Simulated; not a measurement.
All-electron atom: the dubnium ion Db+ in [Rn] 5f14 6d2 7s1 7p1 (not the ground configuration). Calculated with a radial shooting solver on a logarithmic mesh with Libxc functionals: Dirac Kohn-Sham, PBE, spin-unpolarised, spherical densities, finite nucleus; open shells are shared between the two j in proportion to 2j + 1; Fermi nuclear charge, rms radius 5.96 fm (estimated from 0.836 A^(1/3) + 0.57 fm).

Unscreened Slater integrals over Kohn-Sham orbitals (hartree). Large and small components are both included.

F0(7p3/2,7p3/2): 0.21428
F2(7p3/2,7p3/2): 0.11755
F0(7p3/2,7p1/2): 0.23224
G2(7p3/2,7p1/2): 0.11476
F0(7p3/2,6d5/2): 0.25647
F2(7p3/2,6d5/2): 0.096126
G1(7p3/2,6d5/2): 0.058320
G3(7p3/2,6d5/2): 0.043770
F0(7p3/2,6d3/2): 0.25922
F2(7p3/2,6d3/2): 0.090839
G1(7p3/2,6d3/2): 0.047224
G3(7p3/2,6d3/2): 0.037040
F0(7p1/2,7p1/2): 0.25855
F0(7p1/2,6d5/2): 0.29851
G3(7p1/2,6d5/2): 0.078537
F0(7p1/2,6d3/2): 0.30305
G1(7p1/2,6d3/2): 0.10010
F0(6d5/2,6d5/2): 0.39283
F2(6d5/2,6d5/2): 0.20490
F4(6d5/2,6d5/2): 0.13493
F0(6d5/2,6d3/2): 0.40584
F2(6d5/2,6d3/2): 0.21127
G2(6d5/2,6d3/2): 0.21045
G4(6d5/2,6d3/2): 0.13880
F0(6d3/2,6d3/2): 0.42043
F2(6d3/2,6d3/2): 0.21986

Cost: the run behind this needed 0.25 s of wall time on one thread (processor not recorded).
